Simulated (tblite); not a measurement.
Species: C5H10SSi.
Z-matrix (Å and degrees, GFN2-xTB geometry), rows numbered from 1:
```
C 
C   1  1.5272
C   2  1.4995  1  111.15
C   3  1.3375  2  122.02  1   111.45
S   4  1.7395  3  122.26  2  -179.41
C   5  1.8241  4   98.79  3    -0.20
Si  3  1.8735  2  123.86  1   -67.56
H   1  1.0876  2  110.21  3   -60.21
H   1  1.0875  2  110.33  3    59.62
H   1  1.0876  2  110.44  3   179.78
H   2  1.0932  1  109.04  3  -120.28
H   2  1.0929  1  109.42  3   121.74
H   4  1.0797  3  124.69  2     1.17
H   6  1.0868  5  106.72  4   123.02
H   6  1.0869  5  106.69  4  -121.86
H   7  1.4668  3  113.55  2   -64.70
H   7  1.4669  3  115.27  2    64.58
```

Calculated harmonic vibrations of the isolated species, GFN2-xTB (tblite), most abundant isotopes, no scaling. The method is semi-empirical: single wavenumbers can be off by several per cent or more. Modes of hydrogen on silicon can be 10 to 20 % off. One conformer, not necessarily the lowest.

Harmonic wavenumbers (cm⁻¹): 37.3, 69.9, 149.9, 199.6, 268.4, 298.1, 332.9, 404.4, 484.9, 511.6, 551.4, 625.5, 627.9, 712.3, 718.8, 765.7, 783.9, 806.4, 821.7, 851.9, 987.8, 1049.7, 1074.2, 1081.3, 1140.9, 1165.3, 1226.0, 1263.5, 1319.8, 1407.0, 1450.0, 1482.3, 1498.3, 1503.9, 1594.5, 2228.0, 2242.3, 2952.0, 2968.4, 3006.2, 3016.1, 3032.2, 3035.5, 3039.3, 3071.3.

A = 3074, B = 1261, C = 970.4 MHz; mass 130.027 u (most abundant isotopes); point group C1, symmetry number 1.

Task: What is the zero-point energy?

Result: Half the sum of the wavenumbers: 28929 cm⁻¹ = 346.07 kJ/mol.

Task: Give the ideal-gas entropy at 273.15 K and 1 bar in the rigid-rotor, harmonic-oscillator model (classical rotation).

Result: Translation 167.74, rotation 119.56, vibration 92.73: S = 380.0 J/(mol K).

Task: And Cp and H(273.15 K) − H(0)?

Result: Cp = 137.49 J/(mol K), of which vibrations give 104.24 (their classical limit is 45 R = 374.2); H(273.15 K) − H(0) = 22.61 kJ/mol without the zero-point energy, 13.53 from vibrations.

Task: Blend soft modes into free rotors: weight 1/[1 + (100 cm⁻¹/ν̃)⁴] for the oscillator and the rest for a rotor with moment μB/(μ + B), μ = h/(8π²ν), B = 10⁻⁴⁴ kg m². What vibrational entropy results?

Result: 83.78 J/(mol K) in place of 92.73, which changes −T·S at 273.15 K by +2.44 kJ/mol.

Task: What must be added to the electronic energy to get the Gibbs energy at 273.15 K and 1 bar?

Result: ZPE + [H(273.15 K) − H(0)] − T·S = 346.07 + 22.61 − 103.81 = 264.87 kJ/mol.

Task: Which modes carry the vibrational entropy at 273.15 K?

Result: 37.3 cm⁻¹: 21.86; 69.9 cm⁻¹: 16.67; 149.9 cm⁻¹: 10.49; 199.6 cm⁻¹: 8.27; 268.4 cm⁻¹: 6.10; 298.1 cm⁻¹: 5.37 J/(mol K); the other 39 give 23.97 together.

Hindered rotation and anharmonicity are outside this model. Other conformers, if any are populated, would add a mixing term that is left out. The structure is chiral; the term R ln 2 for an equal mix with its mirror image is left out.

Cost: the GFN2-xTB harmonic vibrations run behind this (17 atoms in its input) needed 1.1 s on one thread of Arm Neoverse N1. The host was shared with other jobs.
